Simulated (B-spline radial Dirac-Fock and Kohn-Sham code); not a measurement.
# Magnetic form factor of the 4d shell of Bk⁵⁷⁺

System: Bk⁵⁷⁺ in the configuration [Kr] 4d4.

Input of the calculation (task.json; shells as n, l, electrons):

```json
{"items": [{
  "Z": 97,
  "q": 57,
  "cfg": [[1, 0, 2], [2, 0, 2], [2, 1, 6], [3, 0, 2], [3, 1, 6], [3, 2, 10], [4, 0, 2], [4, 1, 6], [4, 2, 4]],
  "A": 247,
  "rrms": 5.8153,
  "do": ["scatter"],
  "s": [0.0, 0.05, 0.1, 0.15, 0.2, 0.25, 0.3, 0.35, 0.4, 0.45, 0.5, 0.6, 0.7, 0.8, 0.9, 1.0, 1.1, 1.2, 1.4, 1.6, 1.8, 2.0, 2.5, 3.0, 3.5, 4.0, 5.0, 6.0],
  "pz": [0, 0.1, 0.14, 0.2, 0.29, 0.42, 0.6, 0.86, 1.2, 1.8, 2.5, 3.6, 5.1, 7.4, 11.0, 15.0, 22.0, 31.0, 44.0, 63.0, 90.0],
  "hv_scatter": [1000, 2000, 17479.3, 30000, 50000, 100000, 200000, 1000000]
}]}
```

Run with: `python xray_run.py task.json out`

Method: Dirac-Fock densities. Computed with a B-spline atomic structure program. ⟨j_K⟩ is the integral of the 4d radial density with the spherical Bessel function j_K(4πsr), s = sin θ/λ.

```tsv
s (Å⁻¹)	⟨j0⟩	⟨j2⟩	⟨j4⟩
0	1.0000	0.0000	0.0000
0.05	0.9983	0.0007	0.0000
0.1	0.9931	0.0027	0.0000
0.15	0.9846	0.0061	0.0000
0.2	0.9728	0.0108	0.0000
0.25	0.9577	0.0168	0.0001
0.3	0.9396	0.0239	0.0002
0.35	0.9186	0.0320	0.0004
0.4	0.8949	0.0412	0.0006
0.45	0.8687	0.0512	0.0010
0.5	0.8401	0.0619	0.0015
0.6	0.7771	0.0850	0.0030
0.7	0.7079	0.1094	0.0053
0.8	0.6347	0.1340	0.0086
0.9	0.5596	0.1577	0.0130
1	0.4845	0.1794	0.0185
1.1	0.4115	0.1984	0.0252
1.2	0.3421	0.2139	0.0330
1.4	0.2193	0.2329	0.0512
1.6	0.1232	0.2348	0.0713
```

Radial moments of the shell: ⟨r²⟩ = 0.09348, ⟨r⁴⟩ = 0.01273, ⟨r⁶⟩ = 0.002262 in powers of bohr.
